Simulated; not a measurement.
Results of a calculation; reference values are marked as such.
Question: Code: a radial shooting solver on a logarithmic mesh with Libxc functionals. Model: Dirac Kohn-Sham, PBE, spin-unpolarised, spherical densities, finite nucleus; open shells are shared between the two j in proportion to 2j + 1; Fermi nuclear charge, rms radius of each element as measured or else 0.836 A^(1/3) + 0.57 fm. Each species is in its NIST ground configuration. Rank V2+, Ta2+, Nb2+, Db2+ by Delta-SCF ionisation energy (eV), largest first.

Answer: V2+ 28.897, Nb2+ 24.721, Db2+ 24.474, Ta2+ 23.593.

Run times: 8 timed runs behind this took 0.11 to 0.28 s of wall time each (median 0.18 s), on one thread (processor not recorded).
